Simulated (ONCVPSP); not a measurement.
## PBEsol ONCV dataset for holmium (Ho), scalar-relativistic all-electron reference.

The input file (ONCVPSP 4.0.1):

```
# ATOM AND REFERENCE CONFIGURATION
# atsym  z   nc   nv     iexc    psfile
  Ho 67.00    8    6  -116133      upf
#
#   n    l    f
    1    0    2.00
    2    0    2.00
    2    1    6.00
    3    0    2.00
    3    1    6.00
    3    2   10.00
    4    0    2.00
    4    1    6.00
    4    2   10.00
    4    3   11.00
    5    0    2.00
    5    1    6.00
    6    0    1.75
    6    1    0.25
#
# PSEUDOPOTENTIAL AND OPTIMIZATION
# lmax
    3
#
#   l,   rc,      ep,       ncon, nbas, qcut
    0    1.90    0.00    4    8    6.30
    1    2.60    0.00    3    6    5.30
    2    0.80    0.00    5   10   23.50
    3    1.00    0.00    4    9   13.80
#
# LOCAL POTENTIAL
# lloc, lpopt,  rc(5),   dvloc0
    4    5    0.75    2.00
#
# VANDERBILT-KLEINMAN-BYLANDER PROJECTORs
# l, nproj, debl
    0    3    3.00
    1    2    1.50
    2    2    2.30
    3    3    0.60
#
# MODEL CORE CHARGE
# icmod, fcfact, rcfact
    3    2.00    1.60
#
# LOG DERIVATIVE ANALYSIS
# epsh1, epsh2, depsh
   -7.00    5.00    0.04
#
# OUTPUT GRID
# rlmax, drl
    6.00    0.01
#
# TEST CONFIGURATIONS
# ncnf
    4
# nvcnf
#   n    l    f
    6
    4    2   10.00
    4    3   11.00
    5    0    2.00
    5    1    6.00
    6    0    2.00
    6    1    0.00
#
    6
    4    2   10.00
    4    3   11.00
    5    0    2.00
    5    1    6.00
    6    0    1.00
    6    1    0.00
#
    6
    4    2   10.00
    4    3   11.00
    5    0    2.00
    5    1    6.00
    6    0    0.00
    6    1    0.00
#
    6
    4    2   10.00
    4    3   10.00
    5    0    2.00
    5    1    6.00
    6    0    0.00
    6    1    0.00
#
```

Command:

```bash
oncvpsp.x < Ho.dat > Ho.out
```

The program printed (shortened: citation, most of the input echo, consistency checks and plot data are left out):

```
ONCVPSP  (Optimized Norm-Conservinng Vanderbilt PSeudopotential)
scalar-relativistic version 4.0.1

#   n    l    f        energy (Ha)
    1    0    2.00    -2.0388182E+03
    2    0    2.00    -3.4104614E+02
    2    1    6.00    -3.0215753E+02
    3    0    2.00    -7.6172939E+01
    3    1    6.00    -6.4291693E+01
    3    2   10.00    -4.9216109E+01
    4    0    2.00    -1.5046803E+01
    4    1    6.00    -1.1136926E+01
    4    2   10.00    -5.8583153E+00
    4    3   11.00    -1.3126814E-01
    5    0    2.00    -1.8674951E+00
    5    1    6.00    -9.6621773E-01
    6    0    1.75    -1.4805149E-01
    6    1    0.25    -4.8204709E-02

Reference configufation results
  iterations    40
  all-electron total energy (Ha)   -1.26122233D+04

Begin loop to  construct optimized pseudo wave functions
and semi-local pseudopoentials for all angular momenta

   Wellstate for l =  0  n =  8
     eigenvalue =   2.8519
     asymptotic potential =   3.3519
     half-point radius =  3.9087

Calculating optimized projector #   1

 for l=   0

    Fraction of norm inside rc  0.915809
    Optimizing pswf for qcut=   6.30 a_B^-1,  ecut=  19.83 Ha
    Residual kinetic energy error=  6.52D-06 Ha

    Energy error per electron        Cutoff
         Ha          eV             Ha
         0.01000     0.27211       11.04
         0.00100     0.02721       14.50
         0.00010     0.00272       16.98
         0.00001     0.00027       20.04

Calculating optimized projector #   2

 for l=   0

    Fraction of norm inside rc  0.040494
    Optimizing pswf for qcut=   6.30 a_B^-1,  ecut=  19.83 Ha
    Residual kinetic energy error=  3.39D-06 Ha

    Energy error per electron        Cutoff
         Ha          eV             Ha
         0.01000     0.27211        7.52
         0.00100     0.02721       12.66
         0.00010     0.00272       15.89
         0.00001     0.00027       18.87

Calculating optimized projector #   3

 for l=   0

    Fraction of norm inside rc  0.104709
    Optimizing pswf for qcut=   6.30 a_B^-1,  ecut=  19.83 Ha
    Residual kinetic energy error=  9.94D-05 Ha

    Energy error per electron        Cutoff
         Ha          eV             Ha
         0.01000     0.27211       12.78
         0.00100     0.02721       16.67
         0.00010     0.00272       20.03
         0.00001     0.00027       31.76

Calculating optimized projector #   1

 for l=   1

    Fraction of norm inside rc  0.957625
    Optimizing pswf for qcut=   5.31 a_B^-1,  ecut=  14.09 Ha
    Residual kinetic energy error=  2.68D-08 Ha

    Energy error per electron        Cutoff
         Ha          eV             Ha
         0.01000     0.27211        6.17
         0.00100     0.02721        8.21
         0.00010     0.00272        9.88
         0.00001     0.00027       11.20

Calculating optimized projector #   2

 for l=   1

    Fraction of norm inside rc  0.034355
    Optimizing pswf for qcut=   5.31 a_B^-1,  ecut=  14.09 Ha
    Residual kinetic energy error=  8.00D-09 Ha

    Energy error per electron        Cutoff
         Ha          eV             Ha
         0.01000     0.27211        3.59
         0.00100     0.02721        5.87
         0.00010     0.00272        7.75
         0.00001     0.00027        9.25

WARNING wellstate: negative energy specified for n= 5 l=  2
WARNING scattering state with energy  0.25000000
WARNING will be used for the first projector

   Wellstate for l =  2  n =  5
     eigenvalue =   0.2500
     asymptotic potential =   0.7500
     half-point radius =  2.4295

Calculating optimized projector #   1

 for l=   2

    Fraction of norm inside rc  0.831412
    Optimizing pswf for qcut=  23.50 a_B^-1,  ecut= 276.14 Ha
    Residual kinetic energy error=  7.41D-08 Ha

    Energy error per electron        Cutoff
         Ha          eV             Ha
         0.01000     0.27211      100.35
         0.00100     0.02721      119.68
         0.00010     0.00272      185.06
         0.00001     0.00027      223.42

Calculating optimized projector #   2

 for l=   2

    Fraction of norm inside rc  0.036974
    Optimizing pswf for qcut=  23.50 a_B^-1,  ecut= 276.14 Ha
    Residual kinetic energy error=  5.52D-09 Ha

    Energy error per electron        Cutoff
         Ha          eV             Ha
         0.01000     0.27211       82.60
         0.00100     0.02721      107.20
         0.00010     0.00272      126.91
         0.00001     0.00027      144.06

   Wellstate for l =  3  n =  5
     eigenvalue =   0.4687
     asymptotic potential =   0.9687
     half-point radius =  6.2743

   Wellstate for l =  3  n =  6
     eigenvalue =   1.0687
     asymptotic potential =   1.5687
     half-point radius =  5.8204

Calculating optimized projector #   1

 for l=   3

    Fraction of norm inside rc  0.724558
    Optimizing pswf for qcut=  13.78 a_B^-1,  ecut=  94.96 Ha
    Residual kinetic energy error=  3.46D-03 Ha

    Energy error per electron        Cutoff
         Ha          eV             Ha
         0.01000     0.27211       88.15
         0.00100     0.02721      215.89
         0.00010     0.00272      364.25

Calculating optimized projector #   2

 for l=   3

    Fraction of norm inside rc  0.019120
    Optimizing pswf for qcut=  13.78 a_B^-1,  ecut=  94.96 Ha
    Residual kinetic energy error=  1.26D-04 Ha

    Energy error per electron        Cutoff
         Ha          eV             Ha
         0.01000     0.27211       67.04
         0.00100     0.02721       83.42
         0.00010     0.00272       96.65
         0.00001     0.00027      222.34

Calculating optimized projector #   3

 for l=   3

    Fraction of norm inside rc  0.027893
    Optimizing pswf for qcut=  13.78 a_B^-1,  ecut=  94.96 Ha
    Residual kinetic energy error=  3.04D-04 Ha

    Energy error per electron        Cutoff
         Ha          eV             Ha
         0.01000     0.27211       72.94
         0.00100     0.02721       88.10
         0.00010     0.00272      121.87
         0.00001     0.00027      258.01

Construct Vanderbilt / Kleinmman-Bylander projectors

B matrix Hermiticity error, ll=   0
   1   2    1.4488E-04
   1   3    5.3595E-04
   2   3   -1.1297E-04

  Orthonormal projector coefficients  2.7653E+01  3.7390E+00  7.8655E-01

B matrix Hermiticity error, ll=   1
   1   2    4.1268E-05

  Orthonormal projector coefficients  1.3696E+01  5.4919E-01

B matrix Hermiticity error, ll=   2
   1   2    1.9284E-03

  Orthonormal projector coefficients -3.4306E+00 -2.0838E+00

B matrix Hermiticity error, ll=   3
   1   2    7.1279E-05
   1   3   -1.8178E-04
   2   3    1.5881E-05

  Orthonormal projector coefficients -2.7491E+02 -1.8638E+01 -7.9122E+00

Model core correction analysis
  based on d2Exc/dn_idn_j

d2excae - all-electron derivatives

   -3.115394D-02   -2.161457D-02   -6.466957D-03   -3.934139D-03
   -4.653597D-04   -1.814254D-04
   -2.161462D-02   -1.913228D-02   -1.211736D-02   -9.194447D-03
   -1.308347D-03   -4.878199D-04
   -6.466905D-03   -1.211715D-02   -2.518086D-02   -2.196600D-02
   -1.406954D-03   -6.385370D-04
   -3.934128D-03   -9.194263D-03   -2.196597D-02   -2.258502D-02
   -2.902714D-03   -7.866893D-04
   -4.653607D-04   -1.308059D-03   -1.406686D-03   -2.902003D-03
   -2.849817D-02   -2.141158D-02
   -1.814259D-04   -4.876453D-04   -6.385425D-04   -7.866143D-04
   -2.139369D-02   -3.016857D-02

d2excps - pseudofunction derivatives with no core correction

   -4.522322D-02   -2.944027D-02   -9.589452D-03   -5.674049D-03
   -7.025155D-04   -2.728168D-04
   -2.944043D-02   -2.551702D-02   -1.452375D-02   -1.102005D-02
   -1.473378D-03   -5.721823D-04
   -9.589474D-03   -1.452359D-02   -2.344193D-02   -2.099385D-02
   -1.299280D-03   -5.848001D-04
   -5.674068D-03   -1.101991D-02   -2.099382D-02   -2.146786D-02
   -2.889788D-03   -7.487440D-04
   -7.025217D-04   -1.473093D-03   -1.299005D-03   -2.889077D-03
   -2.849185D-02   -2.140929D-02
   -2.728188D-04   -5.720005D-04   -5.848014D-04   -7.486662D-04
   -2.139146D-02   -3.016357D-02

rms 2nd derivative error    3.380456E-03

rmatch, rhocmatch    0.4065  145.3564

Teter function model core charge with specified parameters

d2excps - pseudofunction derivatives with core correction

   -3.683457D-02   -2.604961D-02   -8.865215D-03   -5.389526D-03
   -6.433062D-04   -2.572168D-04
   -2.604965D-02   -2.373173D-02   -1.424005D-02   -1.088658D-02
   -1.449495D-03   -5.648780D-04
   -8.865202D-03   -1.423989D-02   -2.339168D-02   -2.097147D-02
   -1.294980D-03   -5.835358D-04
   -5.389532D-03   -1.088644D-02   -2.097144D-02   -2.145892D-02
   -2.887865D-03   -7.482300D-04
   -6.433095D-04   -1.449210D-03   -1.294705D-03   -2.887153D-03
   -2.849148D-02   -2.140918D-02
   -2.572181D-04   -5.646960D-04   -5.835370D-04   -7.481521D-04
   -2.139135D-02   -3.016354D-02

rms 2nd derivative error    1.899199E-03

Pseudoatom total energy -499.340278

Diagnostic tests using Vanderbilt-Kleinman-Bylander pseudopotentials
  1 or more projectors used as specified by nproj input data

   l    rcore       rmatch      e in        delta e   norm test  slope test

   0   1.9023616   1.9601215  -1.8674951   0.0000008   1.0001526   1.0001507
   0   1.9023616   1.9601215  -0.1480515   0.0000021   1.0000346   1.0000291
   0   1.9023616   1.9601215   2.8519485   0.0000590   1.0003090   1.0003090

   1   2.6120775   2.6913858  -0.9662177  -0.0000001   1.0001092   1.0001069
   1   2.6120775   2.6913858  -0.0482047   0.0000008   1.0000231   1.0000122

   2   0.8038664   0.8282735  -5.8583153  -0.0017140   1.0006513   1.0004982
   2   0.8038664   0.8282735   0.2500000  -0.0028190   1.0012179   1.0012179

   3   1.0030190   1.0334728  -0.1312681  -0.0000012   1.0003784   1.0002907
run_diag: lschvkbbe ERROR   2   4   3  60  4.68731864E-01  3.71858677E-01
   3   1.0030190   1.0334728   0.4687319  -0.0968732   1.4842206   1.7761196
   3   1.0030190   1.0334728   1.0687319   0.0000039   1.0006340   1.0006340

 Testing for bound ghosts
   n   l    E NL Schr. Eq   E Basis Diag.   E Cutoff

       0                      -12.205438     96.80  WARNING - GHOST(-)
   1   0       -1.867494       -1.867492     96.80
   2   0       -0.148049       -0.083155     96.80

       1                       -3.312390     22.96  WARNING - GHOST(-)
   2   1       -0.966218       -0.965770     22.96
   3   1       -0.048204       -0.011637     22.96

   3   2       -5.860029       -5.859905    859.33

   4   3       -0.131269       -0.120156    607.01

 Testing for highly-localized positive-energy ghosts
       l    <radius>/rc     E Basis Diag.   E Cutoff

       3        0.547193        0.834156    607.01  WARNING - GHOST(+)

       3        0.509619       99.170207    607.01  WARNING - GHOST(+)

Test configuration 0

   n   l     f        eae           eps        diff
   1   0  2.0000-2038.81815633
   2   0  2.0000 -341.04614088
   2   1  6.0000 -302.15752862
   3   0  2.0000  -76.17293892
   3   1  6.0000  -64.29169313
   3   2 10.0000  -49.21610863
   4   0  2.0000  -15.04680252
   4   1  6.0000  -11.13692631
   4   2 10.0000   -5.85831535   -5.86002939   -1.71D-03
   4   3 11.0000   -0.13126814   -0.13126935   -1.21D-06
   5   0  2.0000   -1.86749512   -1.86749430    8.20D-07
   5   1  6.0000   -0.96621773   -0.96621786   -1.35D-07
   6   0  1.7500   -0.14805149   -0.14804943    2.06D-06
   6   1  0.2500   -0.04820471   -0.04820390    8.08D-07

    Total energies and differences
      AE_ref= -1.26122233D+04  AE_tst= -1.26122233D+04  dif=  0.00D+00
      PS_ref= -4.99340278D+02  PS_tst= -4.99340278D+02  dif= -1.17D-11
      PSP excitation error=  1.17D-11

Test configuration 1

   n   l     f        eae           eps        diff
   1   0  2.0000-2038.80403503
   2   0  2.0000 -341.03214247
   2   1  6.0000 -302.14351734
   3   0  2.0000  -76.15911824
   3   1  6.0000  -64.27786942
   3   2 10.0000  -49.20226598
   4   0  2.0000  -15.03288022
   4   1  6.0000  -11.12297177
   4   2 10.0000   -5.84431342   -5.84600358   -1.69D-03
   4   3 11.0000   -0.11716342   -0.11714417    1.93D-05
   5   0  2.0000   -1.85287174   -1.85292234   -5.06D-05
   5   1  6.0000   -0.95171319   -0.95176232   -4.91D-05
   6   0  2.0000   -0.13988634   -0.13988853   -2.19D-06

    Total energies and differences
      AE_ref= -1.26122233D+04  AE_tst= -1.26122482D+04  dif= -2.49D-02
      PS_ref= -4.99340278D+02  PS_tst= -4.99365061D+02  dif= -2.48D-02
      PSP excitation error= -1.17D-04

Test configuration 2

   n   l     f        eae           eps        diff
   1   0  2.0000-2039.04438401
   2   0  2.0000 -341.27146342
   2   1  6.0000 -302.38297430
   3   0  2.0000  -76.39710232
   3   1  6.0000  -64.51588035
   3   2 10.0000  -49.44040115
   4   0  2.0000  -15.27140139
   4   1  6.0000  -11.36169726
   4   2 10.0000   -6.08333050   -6.08520186   -1.87D-03
   4   3 11.0000   -0.35670689   -0.35688019   -1.73D-04
   5   0  2.0000   -2.09512120   -2.09493623    1.85D-04
   5   1  6.0000   -1.19339081   -1.19323214    1.59D-04
   6   0  1.0000   -0.32856228   -0.32853051    3.18D-05

    Total energies and differences
      AE_ref= -1.26122233D+04  AE_tst= -1.26120151D+04  dif=  2.08D-01
      PS_ref= -4.99340278D+02  PS_tst= -4.99132582D+02  dif=  2.08D-01
      PSP excitation error=  4.97D-04

Test configuration 3

   n   l     f        eae           eps        diff
   1   0  2.0000-2039.32577352
   2   0  2.0000 -341.55095670
   2   1  6.0000 -302.66266792
   3   0  2.0000  -76.67443656
   3   1  6.0000  -64.79325379
   3   2 10.0000  -49.71797017
   4   0  2.0000  -15.54956287
   4   1  6.0000  -11.64016557
   4   2 10.0000   -6.36222479   -6.36450649   -2.28D-03
   4   3 11.0000   -0.63602049   -0.63657056   -5.50D-04
   5   0  2.0000   -2.37802620   -2.37752925    4.97D-04
   5   1  6.0000   -1.47415241   -1.47371249    4.40D-04

    Total energies and differences
      AE_ref= -1.26122233D+04  AE_tst= -1.26115851D+04  dif=  6.38D-01
      PS_ref= -4.99340278D+02  PS_tst= -4.98702624D+02  dif=  6.38D-01
      PSP excitation error=  5.16D-04

Test configuration 4

psatom: WARNING lschvkbb convergence error n,l,iter=   4   3   3
ea(ii),et,emin,emax -1.312694E-01 -1.443963E-01 -1.443963E-01 -1.443963E-01
run_config: WARNING for fully non-local PS atom, stg. 1
 WARNING no output for configuration 5
```

Note: ghosts flagged at negative energy: s at -332.1 eV, p at -90.1 eV; GHOST(+) flagged for f at 22.7 eV. A true bound ghost makes a file unfit for plane-wave use.

The run took about 7.2 s on one core of a shared server CPU.
